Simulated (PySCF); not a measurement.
Adiabatic ionisation energy: calculation against experiment

Energies: ωB97X-D3(BJ)/ma-def2-TZVP (PySCF, density fitting, integration grid level 2) on PBE0-D3(BJ)/def2-SVP structures. ωB97X-D3(BJ) is ωB97X-V with D3(BJ) in place of VV10. Zero-point energies come from unscaled PBE0-D3(BJ)/def2-SVP harmonic frequencies.

```
                                       molecule  computed / eV  measured / eV  difference
      1,3,5,7-octatetrayne, C#CC#CC#CC#C (C8H2)           8.88           9.09       -0.21
                                  C=CCO (C3H6O)           9.70           9.67        0.03
                       1-propanol, CCCO (C3H8O)          10.16          10.22       -0.06
                               CC(=O)O (C2H4O2)          10.51          10.65       -0.14
             isobutyronitrile, CC(C)C#N (C4H7N)          11.30          11.30        0.00
tetrafluorogermane, [F][Ge]([F])([F])[F] (F4Ge)          14.84          15.59       -0.76
```

Measured values: NIST Chemistry WebBook, evaluated or the median of agreeing entries. Mean signed difference -0.19 eV, mean absolute 0.20 eV, over these rows.

tetrafluorogermane, trimethylborane: the gap is larger than usual, and may come from another state, site, conformer or species, from an onset or band maximum that doesn't mark the energy named, from the functional or basis, or from an outlying measurement.

Notes. tetrafluorogermane: F1 and F4 are equivalent in the parent, but the relaxed radical cation is symmetry-broken (Td to C2v), as a Jahn-Teller-type distortion or an artefact of the method; its spin populations, distances and adiabatic value belong to that structure.

Question: What do calculation and experiment give for trimethylborane, `CB(C)C` (C3H9B)?

Answer: Computed 9.86 eV, measured 10.40 eV.

Differences come from unrounded values, so a last digit can differ from that of the printed terms.

Time and hardware: 7 timed runs behind this (inputs of 5 to 13 atoms) took 3 to 12 min of wall time each (median 7.5 min), on one thread of various Arm Neoverse and Intel Xeon processors. The hosts were shared, so the times are rough.
